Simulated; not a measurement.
# Reading a saddle point

A first-order saddle point of BSiNH₆F₂, closed shell, PBE0-D4/def2-TZVP, with one imaginary mode of 1456i cm⁻¹:

| atom | x (Å) | y (Å) | z (Å) |
| --- | --- | --- | --- |
| B1 | -0.2689 | 0.2662 | -0.8772 |
| N2 | 1.2118 | 0.6996 | -0.8359 |
| F3 | -0.5091 | -0.7779 | -1.6966 |
| F4 | -1.1376 | 1.2980 | -0.8778 |
| H5 | 0.7251 | 0.1291 | 0.2402 |
| Si6 | -0.6493 | -0.6946 | 1.2552 |
| H7 | 1.8669 | 0.1722 | -1.3959 |
| H8 | 1.4058 | 1.6907 | -0.8027 |
| H9 | -0.6034 | 0.1823 | 2.4604 |
| H10 | -2.0733 | -0.9867 | 0.9436 |
| H11 | 0.0321 | -1.9787 | 1.5866 |

Computed with an electronic-structure code (basis: def2-TZVPP and def2-QZVPP); correlated methods freeze the cores. Extrapolation: Hartree–Fock as exp(−7.88 √X), correlation as X^−2.97.

Task: Which contacts change along the imaginary mode, and what lies on either side? (Judge from chemistry; the calculation decides.)

Result: The calculation gives: The step is BNH₂F₂ ([NH2][B]([F])[F]) + SiH₄ → BSiH₃F₂ ([F][B]([F])[SiH3]) + NH₃ (still joined by a long B–N bond), with the molecules in contact on both sides. Shortening one way: B1–Si6, N2–H5; lengthening the same way: B1–N2, H5–Si6.
| pair | one side (Å) | saddle (Å) | other side (Å) |
| --- | --- | --- | --- |
| B1–Si6 | 3.82 | 2.37 | 2.06 |
| N2–H5 | 3.30 | 1.31 | 1.02 |
| B1–N2 | 1.39 | 1.54 | 1.67 |
| H5–Si6 | 1.49 | 1.90 | 3.21 |

Task: Which side is lower, and how far does the saddle lie above each? (To be estimated.)

Result: The calculation gives: The side with B1–N2, H5–Si6 short is lower by 16.43 kcal/mol; the saddle lies 58.25 kcal/mol above it and 41.82 kcal/mol above the other (CCSD(T) at an estimated basis limit (MP2 extrapolated from triple and quadruple zeta, plus CCSD(T) − MP2 in triple zeta); electronic energies).

The T1 diagnostic stays at or below 0.013. The start structure is not quite a true minimum (one mode of 32i cm⁻¹).

Labels in which every atom is bracketed show which atoms are joined, not bond orders.

For scale, one of the runs: CCSD(T)/def2-TZVPP, 250 basis functions, launched by `dft run in.yaml --threads 8 --pin off --events-out ev --progress --plain --max-ram 19148MiB`. The run took 2.1 min on 8 CPU threads of an AMD EPYC 7R43 (shared host), with 5.6 GiB of host memory at its peak.
